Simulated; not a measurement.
Question: These are the eigenvalues of the occupied orbitals of an atom or ion with whole-number occupations (Ry). Calculated with a radial shooting solver on a logarithmic mesh with Libxc functionals: Dirac Kohn-Sham, PBE, spin-unpolarised, spherical densities, finite nucleus; Fermi nuclear charge, rms radius of each element as measured or else 0.836 A^(1/3) + 0.57 fm.

1s1/2: -10738.92
2s1/2: -2639.061
2p1/2: -2596.883
2p3/2: -2189.784

Which element is it, and in what charge state? The configuration may be excited. Open shells, if any, fill j = l - 1/2 first.

Answer: Z = 98, californium, charge +90: Cf90+ in [He] 2s2 2p4. The list shows which subshells hold electrons but not how many an open one holds; the 1s level, -5369.5 hartree, gives Z - s = 103.6 by -(Z - s)^2/2, which with screening and relativity narrows Z to a few neighbours, and the depths of the outer levels then fix element, charge and occupations together.

The run behind this took 0.03 s of wall time on one thread (processor not recorded).
